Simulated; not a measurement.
Reactions of `BC(F)OC=O`.

Computed with an electronic-structure code on PBE0-D4/def2-TZVP structures; ΔE is electronic, products minus reactants. CCSD(T)/CBS adds triple-zeta CCSD(T) − MP2 to the extrapolated MP2 energy (def2 sets, frozen cores). This one scheme is used for every species. DFT in def2-TZVPP. B3LYP here is the variant with VWN-RPA as its local correlation; programs differ in this. For Br, Ge outer-core shells are correlated without core-valence functions, which leaves a few kJ/mol of doubt a bond. Scalar relativity is left out up to krypton. One conformer a species, not always the lowest. Close contacts that the SMILES don't draw, and that count in the energies: Br···B 2.28 Å in `BC(F)Br`.

| reaction | PBE-D4 (eV) | B3LYP-D4 (eV) | CCSD(T)/CBS(def2) (eV) |
| --- | --- | --- | --- |
| `BC(F)OC=O` → `B/C(O)=C(\O)F` | -0.14 | 0.05 | 0.08 |
| `BC(F)OC=O` → `OC1COB1F` | -2.91 | -2.83 | -3.08 |
| `BC(F)OC=O` + `B1N[SiH2]1` → `BN1B[SiH2]1` + `O=COCF` | -1.02 | -1.10 | -1.09 |
| `BC(F)OC=O` + HBr → `BC(F)Br` + `O=CO` | -0.63 | -0.43 | -0.43 |
| `BC(F)OC=O` → `COC1OB1F` | -2.15 | -2.05 | -2.16 |
| `BC(F)OC=O` + `CN[SiH3]` → `BCN[SiH3]` + `O=COCF` | -0.19 | -0.18 | -0.19 |
| `BC(F)OC=O` + `[F][GeH2][O][SiH3]` → `B[O][GeH2][F]` + `O=COC(F)[SiH3]` | -0.40 | -0.30 | -0.27 |
| `BC(F)OC=O` + `C#CS` → `BSC#C` + `O=COCF` | -1.04 | -0.68 | -0.82 |
| `BC(F)OC=O` + `[NH2][AlH][OH]` → `B[O][AlH][NH2]` + `O=COCF` | -1.59 | -1.69 | -1.64 |
| `BC(F)OC=O` + `[CH3][GeH]([NH2])[F]` → `B[NH][GeH]([CH3])[F]` + `O=COCF` | -1.59 | -1.62 | -1.62 |

Largest T1 diagnostic: 0.016, for `O=CO`.

Wall times of runs on species here (2 to 12 atoms): PBE-D4/def2-TZVPP single point (21 runs), 0.55 to 4.6 s each; PBE0-D4/def2-TZVP vibrational analysis (15 runs), 3.5 s to 4.8 min each. They ran on 2 to 4 threads of various AMD EPYC, Arm Neoverse and Intel Xeon processors (where recorded). Some hosts were shared, and the program was a development build.
